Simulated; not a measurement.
Consider the ligand exchange at the Si–C bond: `C[SiH2][CH2][AlH][SH]` + `OC(F)(F)F` → `C[SiH2]OC(F)(F)F` + `[CH3][AlH][SH]`.

Calculated with an electronic-structure code (gas phase, PBE0-D4/def2-TZVP geometries, no zero-point term in ΔE). CCSD(T)/CBS is the MP2 limit (def2-TZVPP, def2-QZVPP) plus CCSD(T) − MP2 in def2-TZVPP, frozen cores. This one scheme is used for every species. DFT in def2-TZVPP. B3LYP here is the variant with VWN-RPA as its local correlation; programs differ in this. Each species was taken in one conformer, which may not be the lowest.

Is it downhill or uphill in electronic energy at CCSD(T)/CBS, and by how much? (An estimate is asked.)

The calculation gave: Downhill: ΔE = -0.86 eV.

What do these levels give: B3LYP-D4, ωB97M-V, B3LYP, SCS-MP2/def2-TZVPP, CCSD(T)/def2-TZVPP, MP2/CBS(def2)? (Best estimate.)

The program gave: B3LYP-D4 -0.91, ωB97M-V -0.88, B3LYP -0.99, SCS-MP2/def2-TZVPP -0.90, CCSD(T)/def2-TZVPP -0.85, MP2/CBS(def2) -0.86 eV.

Largest T1 diagnostic among the species: 0.011.

The D4 term adds +0.08 eV with B3LYP and +0.05 eV with PBE0; it sums over pairs of atoms, weighted by their polarisabilities, and B3LYP, whose exchange is more repulsive, gets the larger term. In def2-TZVPP, CCSD(T) changes the Hartree–Fock value by +0.24 eV (the triples alone add +0.04 eV) and MP2 changes it by +0.25 eV.

Wall times of runs on species here (6 to 14 atoms): PBE0-D4/def2-TZVPP single point (4 runs), 1.6 to 9.5 s each on 2 to 4 threads, plus one NVIDIA H100 GPU for one of the runs; PBE0-D4/def2-TZVP vibrational analysis (2 runs), 60 s to 2.4 min each on 2 threads. The processor was Arm Neoverse V1 (where recorded). Some hosts and some GPUs were shared, and the program was a development build.
